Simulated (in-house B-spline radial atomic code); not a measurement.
The outermost shell (largest non-relativistic mean radius) with and without relativity; Dirac values are averaged over j. Computed with an all-electron radial atomic-structure program (B-spline basis): non-relativistic Hartree-Fock and Dirac-Hartree-Fock, averages of the configuration (point nuclei without relativity, finite nuclei with it).

| ion | configuration | outermost shell | radius non-relativistic (bohr) | radius Dirac (bohr) | radius change (%) | level non-relativistic (eV) | level Dirac (eV) | spin-orbit splitting (eV) |
| --- | --- | --- | --- | --- | --- | --- | --- | --- |
| Be+ | [He] 2s1 | 2s | 2.28 | 2.2796 | -0.019481 | -18.127 | -18.13 | - |
| N+ | [He] 2s2 2p2 | 2p | 1.256 | 1.2559 | -0.0057334 | -29.167 | -29.161 | 0.021861 |
| F+ | [He] 2s2 2p4 | 2p | 0.9736 | 0.97343 | -0.017422 | -38.704 | -38.693 | 0.076582 |
| Fe+ | [Ar] 3d6 4s1 | 4s | 2.8775 | 2.8469 | -1.064 | -14.824 | -15 | - |
| Ga+ | [Ar] 3d10 4s2 | 4s | 2.3455 | 2.3104 | -1.4967 | -18.723 | -19.038 | - |
| Eu+ | [Xe] 4f7 6s1 | 6s | 4.3049 | 4.0876 | -5.047 | -9.889 | -10.422 | - |
| Tm+ | [Xe] 4f13 6s1 | 6s | 4.0693 | 3.8048 | -6.5001 | -10.449 | -11.188 | - |
| U+ | [Rn] 5f3 7s2 | 7s | 4.3474 | 3.8741 | -10.886 | -10.069 | -11.374 | - |
| Pu+ | [Rn] 5f6 7s1 | 7s | 4.6254 | 4.0062 | -13.388 | -9.234 | -10.737 | - |
| Cm+ | [Rn] 5f7 7s2 | 7s | 4.1744 | 3.6475 | -12.622 | -10.486 | -12.093 | - |
| No+ | [Rn] 5f14 7s1 | 7s | 4.3361 | 3.6073 | -16.807 | -9.836 | -11.919 | - |

Cost: 22 timed runs behind this took 0.02 to 2.5 s of wall time each (median 0.26 s), on one thread (processor not recorded).
